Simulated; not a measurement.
Reactions of `C[O][SnH]([F])[O]C`.

Isolated molecules relaxed with PBE0-D4/def2-TZVP; ΔE leaves out vibrations. CCSD(T)/CBS adds triple-zeta CCSD(T) − MP2 to the extrapolated MP2 energy (def2 sets, frozen cores). DFT in def2-TZVPP. B3LYP here is the variant with VWN-RPA as its local correlation; programs differ in this. Elements past krypton have def2 core potentials. For Br, Ge, In, Sn outer-core shells are correlated without core-valence functions, which leaves a few kJ/mol of doubt a bond. Scalar relativity is left out up to krypton. Each species was taken in one conformer, which may not be the lowest.

```
                                                                                               reaction  B3LYP-D4 (eV)  B2PLYP (eV)  PBE0-D4 (eV)
                                             `C[O][SnH]([F])[O]C` + `OCS` → `C[O][SnH2][F]` + `COC(O)S`           0.57         0.61          0.50
              `C[O][SnH]([F])[O]C` + `[OH][In]([SH])[Br]` → `C[O][SnH]([SH])[O]C` + `[OH][In]([F])[Br]`           0.39         0.42          0.39
                             `C[O][SnH]([F])[O]C` + `CNc1ccccc1` → `C[NH][SnH]([F])[O]C` + `COc1ccccc1`           0.43         0.42          0.41
`C[O][SnH]([F])[O]C` + `[NH2][Al]([NH2])[O][SiH3]` → `C[O][SnH]([F])[O][SiH3]` + `C[O][Al]([NH2])[NH2]`           0.12         0.14          0.12
    `C[O][SnH]([F])[O]C` + `[SiH3][O][Al]([Cl])[Cl]` → `C[O][SnH]([F])[O][SiH3]` + `C[O][Al]([Cl])[Cl]`           0.03         0.04          0.02
                                     `C[O][SnH]([F])[O]C` + `NC[SiH3]` → `C[O][SnH2][F]` + `CO[SiH2]CN`          -0.74        -0.71         -0.73
                                 `C[O][SnH]([F])[O]C` + `C=C(O)NC` → `C[NH][SnH]([F])[O]C` + `C=C(O)OC`           0.39         0.38          0.36
            `C[O][SnH]([F])[O]C` + `F[Si](Cl)(Cl)[GeH3]` → `C[O][SnH]([Cl])[O]C` + `F[Si](F)(Cl)[GeH3]`          -0.85        -0.86         -0.83
                    `C[O][SnH]([F])[O]C` + `N[CH](F)[GeH3]` → `C[O][SnH]([NH2])[O]C` + `F[CH](F)[GeH3]`           0.93         0.93          0.90
                                    `C[O][SnH]([F])[O]C` + `NB(F)F` → `C[O][SnH]([NH2])[F]` + `COB(F)F`           0.03         0.02          0.01
```

Task: Give the CCSD(T)/CBS values in the same order. (Best estimate.)

Result: Computed: 0.66, 0.39, 0.40, 0.12, 0.03, -0.66, 0.36, -0.86, 0.93, 0.02 eV.

Largest T1 diagnostic: 0.014, for `[OH][In]([F])[Br]`.

Wall times of runs on species here (5 to 17 atoms): PBE0-D4/def2-TZVPP single point (28 runs), 1.2 to 12 s each on 2 to 4 threads, plus one NVIDIA H100 GPU for 8 of the runs; B3LYP-D4/def2-TZVPP single point (28 runs), 1.6 to 13 s each on 2 to 4 threads, plus one NVIDIA H100 GPU for 8 of the runs; CCSD(T)/def2-TZVPP single point (28 runs), 2.5 s to 6.1 min each on 2 to 4 threads, plus one NVIDIA H100 GPU for 10 of the runs; PBE0-D4/def2-TZVP vibrational analysis (16 runs), 35 s to 4.5 min each on 2 to 4 threads, plus one NVIDIA H100 GPU for 2 of the runs. They ran on various AMD EPYC, Arm Neoverse and Intel Xeon processors (where recorded). Some hosts and some GPUs were shared with other jobs. The program was a development build.
